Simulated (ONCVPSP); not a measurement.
**Scattering properties, ONCV potential for thorium**

- Element: Th
- Generator: ONCVPSP 4.0.1
- Type: optimised norm-conserving Vanderbilt (ONCV)
- Functional: PBE
- Relativity: scalar-relativistic
- Frozen core: [Xe] 4f14 5d10
- Valence charge: 12
- Reference configuration: 6s2 6p6 6d2 7s1 (charge +1)
- Partial waves: 6s+7s: rc 2.70 bohr, ncon 5, nbas 9, qcut 5 1/bohr, 2 projectors; 6p: rc 3.10 bohr, ncon 4, nbas 7, qcut 3.7 1/bohr, 2 projectors, debl 0.3 Ha; 6d: rc 3.65 bohr, ncon 4, nbas 9, qcut 4.3 1/bohr, 2 projectors, debl 2.7 Ha; f scattering state at 0.21 Ha: rc 4.00 bohr, ncon 3, nbas 8, qcut 2.8 1/bohr, 2 projectors, debl 2.5 Ha
- Local potential: polynomial inside 2.70 bohr (lpopt 5, dvloc0 3 Ha)
- Core correction: Teter function, fcfact 5, rcfact 1.25

In the p channel the program set the typed energies aside and used -1.078, 0.050 Ha. In the f channel the program set the typed energies aside and used -0.360, 2.140 Ha.

The phase is arctan(r·R′/R) of the radial function R(r), unwrapped; energies in Ha, scanned from -3 to 5 Ha. A pole is an energy at which the radial function vanishes at the test radius. The pseudo phase is shifted by a multiple of π to meet the all-electron one at the reference energy, and phase errors are pseudo minus all-electron; the curves can meet again beyond the range given. Levels narrower than the energy grid can be missing from the lists of poles.

```
channel  radius (bohr)  reference energy (Ha)      poles, all-electron      poles, pseudo  unbroken range about the reference energy with phases within 0.05 rad  phase error 1 Ha above the reference energy (rad)
      s           2.73                  -0.35              -1.81, 1.83  -1.81, 1.72, 3.69                                                              below 2.3                                             -0.002
      p           3.14                  -1.08              -0.97, 1.70        -0.97, 1.68                                                              below 2.7                                             -0.000
      d           3.71                  -0.32        -0.12, 1.72, 4.59  -0.12, 1.72, 4.38                                                              below 0.5                                             -0.038
      f           4.06                  -0.36  -0.34, 0.76, 2.48, 4.94        -0.34, 2.46                                                           -0.4 to -0.4                                             +2.689
```

Phases in the s channel:

```tsv
E (Ha)	all-electron	pseudo
-2.98	1.331	1.331
-2.54	1.260	1.260
-2.10	0.686	0.686
-1.66	-1.696	-1.696
-1.22	-1.857	-1.857
-0.78	-2.059	-2.059
-0.34	-2.685	-2.685
0.10	-4.006	-4.007
0.54	-4.436	-4.438
0.98	-4.583	-4.586
1.42	-4.661	-4.668
1.86	-4.716	-4.733
2.30	-4.764	-4.818
2.74	-4.820	-5.309
3.18	-4.905	-7.715
3.62	-5.107	-7.843
4.06	-6.189	-7.904
4.50	-7.427	-7.965
4.94	-7.648	-8.059
```

The ONCVPSP run behind this took 6.4 s of wall time on one thread (processor not recorded).
